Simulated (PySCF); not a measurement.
Isomers of CH5NSi2. All species are isolated molecules in the gas phase. One relaxed conformer stands for each flexible species; it need not be the lowest. Strings in code marks are SMILES.

The HOMO–LUMO gap from two functionals at the same geometries (B3LYP-D3(BJ)/def2-TZVP), both in PySCF: PBE-D3(BJ)/def2-TZVP and B3LYP-D3(BJ)/def2-TZVP. B3LYP has the VWN-RPA correlation part, as in Gaussian. 

```tsv
species	PBE-D3(BJ)/def2-TZVP (eV)	B3LYP-D3(BJ)/def2-TZVP (eV)
`[SiH2]=NC=[SiH2]` (Si–C–N–Si torsion 180°)	1.90	2.95
`[SiH](N=[SiH2])=C` (C–Si–N–Si torsion 32°)	1.68	2.89
`[H]/N=[SiH]\C=[SiH2]` (N–Si–C–Si torsion 180°)	2.55	3.96
`C1N=[SiH][SiH2]1`	2.62	4.37
`N([SiH]=[SiH2])=C` (C–N–Si–Si torsion 168°)	2.14	3.31
`N[SiH]=C=[SiH2]`	2.76	4.20
```

Over these rows, drawn at random from the members with no instability flagged (it was tested for open shells, ions and some series alone), PBE minus B3LYP-D3(BJ): mean -1.34 eV, from -1.74 eV to -1.05 eV.
